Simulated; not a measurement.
Reactions of `C#CC(=C)O`.

Computed with an electronic-structure code on PBE0-D4/def2-TZVP structures; ΔE is electronic, products minus reactants. CCSD(T)/CBS adds triple-zeta CCSD(T) − MP2 to the extrapolated MP2 energy (def2 sets, frozen cores). This one scheme is used for every species, atoms too. DFT in def2-TZVPP. No spin–orbit coupling; open shells (•) take unrestricted orbitals. Spin–orbit coupling would lower the free atoms: a little for C, O. Each species was taken in one conformer, which may not be the lowest.

```json
{"reaction": "`C#CC(=C)O` + `BCl` → `C=C(O)BCl` + `C#C`", "B2PLYP (eV)": "-0.34"}
{"reaction": "`C#CC(=C)O` + H₂ → `C#CC=C` + H₂O", "B2PLYP (eV)": "-0.86"}
{"reaction": "`C#CC(=C)O` + NH₃ → `C=C(N)O` + `C#C`", "B2PLYP (eV)": "0.20"}
{"reaction": "`C#CC(=C)O` + CH₃SH → `C#CC(=C)SC` + H₂O", "B2PLYP (eV)": "-0.26"}
{"reaction": "`C#CC(=C)O` → 4 C• + 4 H• + O•", "B2PLYP (eV)": "41.16"}
```

Question: Give the CCSD(T)/CBS values in the same order. (Estimate.)

Answer: Computed: -0.39, -0.91, 0.22, -0.39, 41.35 eV.

Largest T1 diagnostic: 0.013, for `C#C`.

Wall times of runs on species here: PBE0-D4/def2-TZVP vibrational analysis (11 runs), 0.15 s to 3.6 min each. They ran on 2 to 4 threads of various AMD EPYC, Arm Neoverse and Intel Xeon processors (where recorded). Some shared hosts; development build.
